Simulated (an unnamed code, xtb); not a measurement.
**Ranking isomers of C2H3AlBNa**

7 gas-phase structures of C2H3AlBNa, found in a search over its isomers (lower ones may exist). Each was relaxed with GFN2-xTB; where two conformers were screened, the lower at r2SCAN-D4/def2-SVP is listed:

A. a singlet given by its coordinates
B. `[Na][BH]C#[C][AlH2]`, a singlet
C. `[Na][AlH][C]1=CB1`, a singlet
D. `B[C]1=[CH][Al]1[Na]`, a singlet
E. `[Na][B]1C=[C]1[AlH2]`, a singlet
F. `BC#[C][AlH][Na]`, a singlet
G. a singlet given by its coordinates

G (Å):

```xyz
8

C     1.0771    1.1302    0.5492
C    -0.6177   -0.8194    0.0855
Al   -0.2833    0.1701    1.7998
B     0.3498    0.1182   -0.3299
Na    1.5464   -1.6221    0.8010
H    -1.3305   -1.5051   -0.3671
H     2.1610    1.0009    0.7291
H     0.9121    2.1922    0.3298
```

Close contacts (Å): C1–Al3 2.08, C1–B4 1.53, C2–Al3 2.01, C2–B4 1.41, C2–Na5 2.42, Al3–B4 2.22, Al3–Na5 2.75, B4–Na5 2.40, C1–H7 1.11, C1–H8 1.10, C2–H6 1.09.

A (Å):

```xyz
8

C    -1.0483    0.8463    0.0312
C    -0.5887    1.1658    1.1472
Al    1.0119    2.2369    1.6970
B    -1.7381    0.3317   -1.1766
Na   -1.1642    3.6314    0.8738
H    -1.4492   -0.7161   -1.6217
H    -2.5913    0.9706   -1.6874
H     2.6013    2.3365    2.1730
```

Close contacts (Å): C1–C2 1.25, C1–B4 1.48, C1–Na5 2.91, C2–Al3 2.00, C2–Na5 2.55, Al3–Na5 2.71, Al3–H8 1.66, B4–H6 1.17, B4–H7 1.18.

Q: Make a reasoned guess at their ranking by r2SCAN-D4/def2-SVP single-point energy.

A: Calculated order at r2SCAN-D4/def2-SVP: G (0.000), D (0.815), C (1.344), F (1.515), E (2.046), A (2.221), B (2.310) eV.

Energies above the lowest of each column, in eV:

| structure | GFN2-xTB | HF/STO-3G | r2SCAN-D4/def2-SVP |
| --- | --- | --- | --- |
| G | 0.885 | 0.000 | 0.000 |
| D | 0.918 | 0.641 | 0.815 |
| C | 0.613 | 0.403 | 1.344 |
| F | 0.000 | 0.332 | 1.515 |
| E | 1.026 | 0.301 | 2.046 |
| A | 0.133 | 2.471 | 2.221 |
| B | 0.669 | 0.720 | 2.310 |

r2SCAN-D4/def2-SVP puts G lowest; GFN2-xTB picks F. Some further structures that were screened fall inside this span and aren't listed. Flexible structures stand in one conformer each, not always the lowest. No reliable frequencies are at hand for these structures.

Over these structures GFN2-xTB departs from r2SCAN-D4/def2-SVP by 0.809 eV on average once a common shift is removed. The r2SCAN-D4/def2-SVP energy: about 3.6 s on a shared host (unnamed code, xtb 6.7.1).

Hardware for the timed runs behind this: one thread of Arm Neoverse V1. The machines were shared with other jobs. The unnamed code was a development build.
